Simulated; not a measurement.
`[OH][Ga]([Br])[O][SiH3]` + `C[CH2][AlH][AlH2]` → `C[CH]([SiH3])[AlH][AlH2]` + `[OH][Ga]([OH])[Br]`  (formal exchange of groups at the Si–O bond)

Isolated molecules relaxed with PBE0-D4/def2-TZVP; ΔE leaves out vibrations. CBS: MP2 limit from def2 TZ/QZ plus the TZ coupled-cluster correction, frozen cores. For Br, Ga outer-core shells are correlated without core-valence functions, which leaves a few kJ/mol of doubt a bond. Scalar relativity is left out up to krypton. One conformer a species, not always the lowest.

`[OH][Ga]([Br])[O][SiH3]`:

Z-matrix (Å, degrees):
```
Si
O 1 1.639
H 1 1.488 2 111.2
H 1 1.487 2 110.1 3 120.6
H 1 1.485 2 108.4 3 -120.1
Ga 2 1.766 1 138.4 3 -27.3
Br 6 2.256 2 121.2 1 0.4
O 6 1.766 2 118.7 1 -179.6
H 8 0.961 6 112.3 2 0.1
```

`C[CH2][AlH][AlH2]`:

Cartesian coordinates in Å:
```
C 0.679 1.068 1.130
C 0.078 1.372 -0.240
Al -0.619 -0.161 -1.260
Al -0.515 -2.587 -0.336
H -0.052 0.602 1.797
H 1.045 1.968 1.635
H 1.526 0.379 1.055
H -0.742 2.098 -0.148
H 0.814 1.877 -0.880
H -1.256 0.156 -2.694
H 0.728 -3.554 -0.607
H -1.687 -3.216 0.549
```

`C[CH]([SiH3])[AlH][AlH2]`:

Z-matrix (Å, degrees):
```
C
C 1 1.535
H 1 1.095 2 112.4
H 1 1.094 2 112.3 3 -120.7
H 1 1.095 2 111.3 3 119.5
Si 2 1.870 1 111.4 3 -57.5
Al 2 1.970 1 114.3 3 178.6
H 2 1.100 1 110.8 3 59.2
H 6 1.494 2 110.2 1 -70.5
H 6 1.488 2 111.2 1 170.1
H 6 1.491 2 111.6 1 48.3
Al 7 2.594 2 120.2 1 12.8
H 7 1.598 2 116.7 1 -167.4
H 12 1.597 7 121.9 2 -90.8
H 12 1.596 7 122.4 2 88.7
```

`[OH][Ga]([OH])[Br]`:

Cartesian coordinates in Å:
```
O 0.072 -1.482 -0.292
Ga -0.041 0.282 -0.149
O 0.113 1.024 1.448
Br -0.376 1.606 -1.956
H -0.021 -1.803 -1.192
H 0.253 0.373 2.141
```

```json
{"species": "`[OH][Ga]([Br])[O][SiH3]`", "CCSD(T)/def2-TZVPP energy (Eh)": "-4938.06371"}
{"species": "`C[CH2][AlH][AlH2]`", "CCSD(T)/def2-TZVPP energy (Eh)": "-564.83344"}
{"species": "`C[CH]([SiH3])[AlH][AlH2]`", "CCSD(T)/def2-TZVPP energy (Eh)": "-855.09102"}
{"species": "`[OH][Ga]([OH])[Br]`", "CCSD(T)/def2-TZVPP energy (Eh)": "-4647.77119"}
```

(1) Work out ΔE.

Largest T1 diagnostic among the species: 0.012.

## Answers

(1) ΔE = (-855.09102) + (-4647.77119) − (-4938.06371) − (-564.83344) = 0.03494 Eh = +91.7 kJ/mol. CCSD(T)/CBS gives +90.4 kJ/mol.

The D4 term adds −5.1 kJ/mol with B3LYP and −2.7 kJ/mol with PBE0; it sums over pairs of atoms, weighted by their polarisabilities, and B3LYP, whose exchange is more repulsive, gets the larger term. In def2-TZVPP, CCSD(T) changes the Hartree–Fock value by −30.2 kJ/mol (the triples alone add −4.7 kJ/mol) and MP2 changes it by −31.1 kJ/mol. From PBE to PBE0 (25 % exact exchange), in def2-TZVPP and without D4, ΔE moves by +6.2 kJ/mol.

B3LYP here is the variant with VWN-RPA as its local correlation; programs differ in this.

Wall times of runs on species here (6 to 15 atoms): PBE0-D4/def2-TZVPP single point (4 runs), 0.9 to 8.5 s each on 2 to 4 threads; PBE0-D4/def2-TZVP relaxation (4 runs), 7 s to 2.4 min each on 2 to 4 threads, plus one NVIDIA H100 GPU for one of the runs; PBE0-D4/def2-TZVP vibrational analysis (3 runs), 27 s to 4.2 min each on 2 to 4 threads, plus one NVIDIA H100 GPU for one of the runs; CCSD(T)/def2-TZVPP single point (4 runs), 3.8 s to 16 min each on 2 to 4 threads, plus one NVIDIA H100 GPU for one of the runs. They ran on various AMD EPYC and Arm Neoverse processors. The hosts and some GPUs were shared with other jobs. The program was a development build.
